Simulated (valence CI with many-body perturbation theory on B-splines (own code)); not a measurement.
Energy levels of Rg29+

Calculated by configuration interaction combined with many-body perturbation theory (CI+MBPT): four valence electrons over a frozen Dirac-Fock core [Xe] 4f14 5d10, a basis of 7 s, 7 p, 7 d, 7 f, 4 g, 2 h functions for each j, with the one-electron correlation potential Σ1 (screened to all orders), the two-electron term Σ2, the three-electron term Σ3, Breit, model QED; selected single and double excitations, second order for the rest, scaled by the run's own slope (own B-spline code, finite nucleus).

The last digits are not significant, and no measured levels were compared; by estimate large intervals hold to a few tenths of a per cent, small ones and those within an open d or f shell to about a per cent. The start configuration was taken from a lighter ion of the sequence.

Levels 46 to 90 of 197, with energies above the lowest level, (5f5/2^4) J=4. "Leading %" is the weight of the configuration and term that name the level; weights of strongly mixed levels are sums over their largest components and can fall short. In the jj column 3d3/2^4 stands for four electrons in 3d with j = 3/2. Lifetimes count E1, E2, E3, M1 and M2 decay at the calculated energies, and are blank where another channel may lead or the interval is too uncertain; long ones can be off by a factor of two.

| No. | Configuration | Term | J | E (cm⁻¹) | Leading % | Lifetime | Second component | Leading jj |
| --- | --- | --- | --- | --- | --- | --- | --- | --- |
| 46 | 5f4 | 3G | 3 | 133580 | 46 | 73.9 μs | 27 % 5f4 5F | 5f5/2^2 5f7/2^2 (96 %) |
| 47 | 5f3 6s | 3G° | 3 | 133890 | 39 | 5.86 μs | 13 % 5f3 6s 5G° | 5f5/2^2 5f7/2 6s (93 %) |
| 48 | 5f3 6s | 5G° | 4 | 135450 | 56 | 12.9 μs | 15 % 5f3 6s 3G° | 5f5/2^2 5f7/2 6s (93 %) |
| 49 | 5f4 | 3P | 1 | 137580 | 62 | 51.9 μs | 24 % 5f4 5F | 5f5/2^2 5f7/2^2 (97 %) |
| 50 | 5f3 6s | 3K° | 8 | 138160 | 44 | 41.3 μs | 23 % 5f3 6s 5I° | 5f5/2^2 5f7/2 6s (86 %) |
| 51 | 5f2 6s2 | 3F | 2 | 138680 | 30 | 16.8 μs | 22 % 5f4 1D | 5f5/2^2 5f7/2^2 (53 %) |
| 52 | 5f3 6s | 5D° | 0 | 139740 | 69 | 13.7 μs | 31 % 5f3 6s 3P° | 5f5/2^2 5f7/2 6s (100 %) |
| 53 | 5f4 | 5S | 2 | 140520 | 25 | 31.0 μs | 15 % 5f4 3F | 5f5/2^2 5f7/2^2 (66 %) |
| 54 | 5f3 6s | 5G° | 3 | 140860 | 23 | 6.87 μs | 22 % 5f3 6s 3G° | 5f5/2^2 5f7/2 6s (92 %) |
| 55 | 5f4 | 3M | 9 | 142260 | 72 | 281 μs | 28 % 5f4 3L | 5f5/2^2 5f7/2^2 (100 %) |
| 56 | 5f4 | 3F | 4 | 143300 | 45 | 112 μs | 15 % 5f4 5F | 5f5/2^2 5f7/2^2 (93 %) |
| 57 | 5f4 | 3L | 8 | 143660 | 62 | 522 μs | 33 % 5f4 1L | 5f5/2^2 5f7/2^2 (97 %) |
| 58 | 5f3 6s | 5D° | 2 | 144380 | 44 | 11.3 μs | 28 % 5f3 6s 3F° | 5f5/2^2 5f7/2 6s (98 %) |
| 59 | 5f3 6s | 3L° | 7 | 144730 | 51 | 31.1 μs | 28 % 5f3 6s 1K° | 5f5/2^2 5f7/2 6s (97 %) |
| 60 | 5f4 | 3P | 0 | 145540 | 90 | 132 μs | 9 % 5f4 5D | 5f5/2^2 5f7/2^2 (98 %) |
| 61 | 5f4 | 3H | 5 | 146200 | 45 | 47.3 μs | 19 % 5f4 3I | 5f5/2^2 5f7/2^2 (89 %) |
| 62 | 5f3 6s | 5D° | 1 | 146570 | 40 | 7.73 μs | 23 % 5f3 6s 1P° | 5f5/2^2 5f7/2 6s (98 %) |
| 63 | 5f4 | 3I | 6 | 148170 | 52 | 157 μs | 29 % 5f4 3H | 5f5/2^2 5f7/2^2 (96 %) |
| 64 | 5f3 6s | 3H° | 6 | 148350 | 41 | 18.8 μs | 21 % 5f3 6s 5G° | 5f5/2^2 5f7/2 6s (92 %) |
| 65 | 5f3 6s | 3H° | 5 | 148790 | 33 | 12.5 μs | 26 % 5f3 6s 3I° | 5f5/2^2 5f7/2 6s (89 %) |
| 66 | 5f4 | 3F | 2 | 149980 | 35 | 25.1 μs | 20 % 5f4 5G | 5f5/2^2 5f7/2^2 (72 %) |
| 67 | 5f3 6s | 3G° | 3 | 151770 | 48 | 5.91 μs | 24 % 5f3 6s 5D° | 5f5/2^2 5f7/2 6s (98 %) |
| 68 | 5f4 | 3F | 3 | 152230 | 37 | 96.4 μs | 37 % 5f4 3D | 5f5/2^2 5f7/2^2 (84 %) |
| 69 | 5f4 | 1G | 4 | 153440 | 23 | 56.0 μs | 22 % 5f4 3H | 5f5/2^2 5f7/2^2 (71 %) |
| 70 | 5f4 | 3I | 7 | 153450 | 42 | 345 μs | 31 % 5f4 1K | 5f5/2^2 5f7/2^2 (95 %) |
| 71 | 5f4 | 3H | 6 | 155750 | 33 | 145 μs | 30 % 5f4 1I | 5f5/2^2 5f7/2^2 (84 %) |
| 72 | 5f3 6s | 3D° | 1 | 157100 | 63 | 1.37 μs | 23 % 5f3 6s 3P° | 5f5/2^2 5f7/2 6s (92 %) |
| 73 | 5f3 6s | 1D° | 2 | 157550 | 34 | 2.82 μs | 32 % 5f3 6s 3D° | 5f5/2^2 5f7/2 6s (85 %) |
| 74 | 5f3 6s | 3I° | 5 | 158510 | 28 | 11.5 μs | 27 % 5f3 6s 1H° | 5f5/2^2 5f7/2 6s (84 %) |
| 75 | 5f4 | 3M | 10 | 161260 | 51 | 16.3 ms | 49 % 5f4 1N | 5f5/2^2 5f7/2^2 (95 %) |
| 76 | 5f4 | 3H | 4 | 161740 | 39 | 18.4 μs | 26 % 5f4 3F | 5f5/2^2 5f7/2^2 (97 %) |
| 77 | 5f3 6s | 3H° | 4 | 163820 | 45 | 7.63 μs | 28 % 5f3 6s 3G° | 5f5/2^2 5f7/2 6s (90 %) |
| 78 | 5f4 | 3K | 6 | 164240 | 37 | 35.4 μs | 33 % 5f4 5G | 5f5/2^2 5f7/2^2 (90 %) |
| 79 | 5f4 | 3I | 5 | 165820 | 37 | 14.3 μs | 18 % 5f4 1H | 5f5/2^2 5f7/2^2 (68 %) |
| 80 | 5f4 | 3H | 5 | 168590 | 51 | 122 μs | 20 % 5f4 3G | 5f5/2^2 5f7/2^2 (89 %) |
| 81 | 5f4 | 5D | 2 | 170240 | 37 | 17.5 μs | 27 % 5f4 3F | 5f5/2^2 5f7/2^2 (85 %) |
| 82 | 5f3 6s | 5I° | 7 | 170290 | 48 | 42.8 μs | 23 % 5f3 6s 3K° | 5f5/2 5f7/2^2 6s (82 %) |
| 83 | 5f4 | 3G | 3 | 170380 | 36 | 14.6 μs | 25 % 5f4 3F | 5f5/2^2 5f7/2^2 (86 %) |
| 84 | 5f4 | 5D | 0 | 171500 | 43 | 19.1 μs | 19 % 5f2 6s2 3P | 5f5/2^2 5f7/2^2 (68 %) |
| 85 | 5f4 | 3G | 4 | 171580 | 53 | 13.3 μs | 20 % 5f4 3H | 5f5/2^2 5f7/2^2 (89 %) |
| 86 | 5f4 | 3F | 3 | 172350 | 36 | 58.1 μs | 26 % 5f4 5D | 5f5/2^2 5f7/2^2 (81 %) |
| 87 | 5f4 | 1L | 8 | 177080 | 49 | 311 μs | 44 % 5f4 3K | 5f5/2^2 5f7/2^2 (96 %) |
| 88 | 5f3 6s | 3I° | 6 | 177310 | 40 | 29.5 μs | 23 % 5f3 6s 5I° | 5f5/2 5f7/2^2 6s (92 %) |
| 89 | 5f4 | 3K | 7 | 178800 | 60 | 105 μs | 20 % 5f4 3I | 5f5/2^2 5f7/2^2 (58 %) |
| 90 | 5f3 6s | 3H° | 5 | 182620 | 43 | 9.58 μs | 29 % 5f3 6s 5F° | 5f5/2 5f7/2^2 6s (94 %) |

Where two levels of one J and parity lie close, their mixing, g and order are uncertain.

The run behind this took 3.7 min on one thread of Intel Xeon at 2.3 GHz. The host was shared, so the time is rough.
